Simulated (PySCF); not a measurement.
**Curvature of the energy in the electron number along the halogens, charge +2**

Calculated with PySCF 2.14, in aug-cc-pVDZ, non-relativistic, aug-cc-pV(D+d)Z, non-relativistic, aug-cc-pVDZ-PP with ECP10MDF, ECP, aug-cc-pVDZ-PP with ECP28MDF, ECP, aug-cc-pVDZ-PP with ECP60MDF, ECP: one orbital is emptied in steps, and each cell gives the departure of E from the straight line at half an electron, in eV (from a cubic fit). The exact functional gives zero.

| species | orbital | LDA | PBE | r2SCAN | PBE0 | BHandHLYP | LC-wPBE | wB97X | UHF |
| --- | --- | --- | --- | --- | --- | --- | --- | --- | --- |
| F²⁺ | 2p alpha | -2.92 | -2.84 | -2.55 | -2.04 | -1.24 | -1.45 | -1.41 | 0.37 |
| Cl²⁺ | 3p alpha | -1.67 | -1.62 | -1.49 | -1.18 | -0.75 | -0.44 | -0.52 | 0.17 |
| Br²⁺ | 4p alpha | -1.46 | -1.42 | -1.33 | -1.03 | -0.67 | -0.30 | -0.38 | 0.13 |
| I²⁺ | 5p alpha | -1.24 | -1.20 | -1.12 | -0.87 | -0.57 | -0.17 | -0.26 | 0.11 |
| At²⁺ | 6p alpha | -1.17 | -1.14 | -1.05 | -0.83 | -0.55 | -0.14 | -0.23 | 0.10 |

How does the mean departure depend on the functional?

LDA -1.69 eV; PBE -1.64 eV; r2SCAN -1.51 eV; PBE0 -1.19 eV; BHandHLYP -0.76 eV; LC-wPBE -0.50 eV; wB97X -0.56 eV; UHF 0.18 eV. Semilocal functionals are convex (delocalisation error), Hartree-Fock is concave or straight, and exact exchange removes curvature roughly in proportion to its share, so among the functionals the range-separated hybrids usually come closest to zero.

No spin-orbit coupling is included.

Run times: 40 timed runs behind this took 0.03 to 5.3 s of wall time each (median 1.2 s), on one thread of various Arm Neoverse and Intel Xeon processors. The hosts were shared, so the times are rough.
